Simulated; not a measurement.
Reactions of C₂H₇FInN (`[CH3][In]([NH2])[CH2]F`).

Calculated with an electronic-structure code (gas phase, PBE0-D4/def2-TZVP geometries, no zero-point term in ΔE). CCSD(T)/CBS is the MP2 limit (def2-TZVPP, def2-QZVPP) plus CCSD(T) − MP2 in def2-TZVPP, frozen cores. This one scheme is used for every species. DFT in def2-TZVPP. def2 core potentials past Kr. For In outer-core shells are correlated without core-valence functions, which leaves a few kJ/mol of doubt a bond. Each species was taken in one conformer, which may not be the lowest.

| reaction | CCSD(T)/CBS(def2) (kJ/mol) |
| --- | --- |
| `[CH3][In]([NH2])[CH2]F` + `CO[SiH2]N` → `C[O][In]([CH3])[NH2]` + `N[SiH2]CF` | 57 |
| `[CH3][In]([NH2])[CH2]F` + HCl → `[CH3][In]([NH2])[Cl]` + fluoromethane | ? |
| `[CH3][In]([NH2])[CH2]F` + `O[SiH](F)[AlH2]` → `[CH3][In]([NH2])[OH]` + `FC[SiH](F)[AlH2]` | 52 |
| `[CH3][In]([NH2])[CH2]F` + `[CH3][Al]([OH])[SH]` → `[CH3][In]([CH3])[NH2]` + `[OH][Al]([SH])[CH2]F` | 13 |

Problem. Fill in the missing values. (Estimate.)

Solution. The program gave: `[CH3][In]([NH2])[CH2]F` + HCl → `[CH3][In]([NH2])[Cl]` + fluoromethane: -171.1 kJ/mol.

Largest T1 diagnostic: 0.015, for `C[O][In]([CH3])[NH2]`.

Wall times of runs on species here: PBE0-D4/def2-TZVP vibrational analysis (11 runs), 1.5 s to 2.7 min each. They ran on 2 to 4 threads of various AMD EPYC, Arm Neoverse and Intel Xeon processors (where recorded), plus one NVIDIA H100 GPU for one of the runs. Some shared hosts and GPUs; development build.
